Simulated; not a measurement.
The gradient vanishes at this geometry of H4OSi3.

```xyz
8

O     -0.7399     2.9629     0.1269
Si    -1.0143    -0.7761    -0.1384
Si     1.2624    -0.2176     0.0958
Si    -0.3672     1.4701     0.0629
H     -1.5419    -0.9064     1.2650
H     -1.7125    -1.7456    -1.0464
H      1.7613     0.0284    -1.3026
H      2.3520    -0.8156     0.9368
```
Charge 0, spin multiplicity 1.

Problem. A frequency calculation with PBE/def2-TZVP, restricted as run follows. What does it show?

Solution. Minimum. Harmonic wavenumbers (cm⁻¹): 100, 160, 189, 263, 329, 336, 450, 494, 523, 590, 630, 856, 866, 1170, 2104, 2107, 2132, 2137. Another start of this set ends 84.9 kJ/mol lower at this level (bonds 4 H–Si, 2 O–Si, 2 Si–Si; C1).
